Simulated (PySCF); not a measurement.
**Exercise with solution: refractive index and permittivity of the vapour**

In(H)2(F)(SH2) (FH₄InS), SMILES S.[F][InH2] (of its parts, which are bonded in the computed structure), neutral, multiplicity 1.

Geometry: B3LYP-D3(BJ)/def2-SVP. The geometry has at least one imaginary mode, so it is a saddle point at that level. The def2 effective core potentials stand for the cores of In; spin–orbit coupling is left out.

M06-2X/def2-TZVPD (PySCF) gives a mean static polarisability of 62.0 bohr³ and a dipole moment of 2.62 D. Take an ideal gas at 298.15 K and 1 bar, whether or not the substance is that volatile.

Q: Work out n − 1 in the optical limit and the static ε − 1.

A: 
Polarisability volume α' = 62.0 × 0.148185 = 9.19 Å³. Number density N = p/kT = 2.43e-5 Å⁻³.
Dilute limit of Lorentz–Lorenz: n − 1 = 2π N α' = 0.0014.
Orientation term of Debye: μ²/(3kT) = 8.098 Å³ × μ²(D²) = 55.59 Å³.
ε − 1 = 4π N (α' + μ²/3kT) = 0.020. Orientation of the dipole supplies 86 % of the static response; it can't follow optical fields. Vibrational polarisation and dispersion are left out.
